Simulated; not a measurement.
All-electron atom: Db IX in [Rn] 5f11.

Calculated with a radial shooting solver on a logarithmic mesh with Libxc functionals: scalar-relativistic Kohn-Sham, r2SCAN, spin-unpolarised, spherical densities, finite nucleus; meta-GGA in the generalised Kohn-Sham scheme; Fermi nuclear charge, rms radius 5.96 fm (estimated from 0.836 A^(1/3) + 0.57 fm).

Energy parts (Ry):
| part | energy |
|---|---|
| total | -78873.1348 |
| kinetic | 99293.7822 |
| electron-nucleus | -204765.5958 |
| Hartree | 27795.3183 |
| exchange-correlation | -1196.6395 |

Orbitals (lengths in bohr, moments of r in powers of bohr; <r^-3> diverges for s and p1/2; r(max) is where P^2 peaks):
| orbital | occ. | eigenvalue (Ry) | <1/r> | <r^-3> | r(max) |
|---|---|---|---|---|---|
| 1s | 2 | -11900.93 | 159.7 | - | 0.006211 |
| 2s | 2 | -2359.305 | 37.75 | - | 0.03878 |
| 2p | 6 | -1850.851 | 28.73 | 85410 | 0.03476 |
| 3s | 2 | -628.3764 | 13.68 | - | 0.1111 |
| 3p | 6 | -490.8859 | 11.21 | 21900 | 0.1175 |
| 3d | 10 | -395.3283 | 10.19 | 2101 | 0.09694 |
| 4s | 2 | -179.7396 | 5.990 | - | 0.2462 |
| 4p | 6 | -134.9959 | 5.048 | 6175 | 0.2700 |
| 4d | 10 | -98.39587 | 4.537 | 554.0 | 0.2725 |
| 4f | 14 | -62.67835 | 4.187 | 128.9 | 0.2318 |
| 5s | 2 | -50.10207 | 2.793 | - | 0.4970 |
| 5p | 6 | -35.55838 | 2.349 | 1656 | 0.5599 |
| 5d | 10 | -22.56548 | 2.002 | 129.7 | 0.6182 |
| 5f | 11 | -10.43984 | 1.560 | 20.54 | 0.7056 |
| 6s | 2 | -14.56314 | 1.268 | - | 1.003 |
| 6p | 6 | -10.56886 | 1.029 | 347.4 | 1.187 |

The highest occupied level is 5f at -142.04 eV. For comparison, the ionisation energy in NIST's Atomic Spectra Database is 145 eV (theoretical). In exact Kohn-Sham theory the highest level is minus the ionisation energy, but local and semilocal functionals leave it too shallow, through self-interaction and a potential that decays too fast; potentials with the right tail come closer. The density falls to 0.001 e/bohr^3 at r = 2.64 bohr. The electron density at the nucleus is 2.136e+07 e/bohr^3 (large components only). Summed over all electrons, <r^2> = 33.33 bohr^2, which gives a Langevin (diamagnetic) susceptibility term of -26.4 x 10^-6 cm^3/mol.

Beside tabulated values, note that spin-unpolarised runs miss the spin-polarisation part of the exchange energy of open shells, and scalar-relativistic runs lack spin-orbit coupling.

The calculation behind this took 0.11 s of wall time on one thread (processor not recorded).
